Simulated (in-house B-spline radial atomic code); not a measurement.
RPA and G0W0 for the astatine ion At⁷⁺, [Xe] 4f14 5d10, as one setting changes: the highest l of the empty states. Start: r2SCAN. A dash marks a level of low quasi-particle weight. Computed with a B-spline radial code for spherical atoms: all electrons, scalar-relativistic (spin-free one-electron X2C), finite nucleus, each spin shell either full or empty, empty states to the listed l with an (l + 1/2)⁻⁴ tail; G0W0 by contour deformation at full frequency.

Without the two-electron picture change, the correlation of inner shells comes somewhat too large for so heavy an element.

```json
{"highest l of the empty states": "5", "RPA summed (Eh)": "-6.0562", "RPA extrapolated (Eh)": "-7.1424", "G0W0 level (eV)": "5d -133.45"}
{"highest l of the empty states": "6", "RPA summed (Eh)": "-6.4562", "RPA extrapolated (Eh)": "-7.143", "G0W0 level (eV)": "5d -133.47"}
{"highest l of the empty states": "7", "RPA summed (Eh)": "?", "RPA extrapolated (Eh)": "?", "G0W0 level (eV)": "?"}
{"highest l of the empty states": "8", "RPA summed (Eh)": "-6.7982", "RPA extrapolated (Eh)": "-7.0928", "G0W0 level (eV)": "5d -133.51"}
{"highest l of the empty states": "9", "RPA summed (Eh)": "?", "RPA extrapolated (Eh)": "?", "G0W0 level (eV)": "?"}
{"highest l of the empty states": "10", "RPA summed (Eh)": "-6.9173", "RPA extrapolated (Eh)": "-7.0555", "G0W0 level (eV)": "5d -133.49"}
{"highest l of the empty states": "11", "RPA summed (Eh)": "-6.9466", "RPA extrapolated (Eh)": "-7.045", "G0W0 level (eV)": "5d -133.48"}
```

(1) What belongs in the row for 9?

(2) What belongs in the row for 7?

## Answers

(1) RPA summed (Eh): -6.8718; RPA extrapolated (Eh): -7.0706; G0W0 level (eV): 5d -133.49.

(2) RPA summed (Eh): -6.674; RPA extrapolated (Eh): -7.1193; G0W0 level (eV): 5d -133.52.

Time and hardware: 7 timed runs behind this took 2.2 to 4.1 s of wall time each (median 3.2 s), on one thread (processor not recorded).
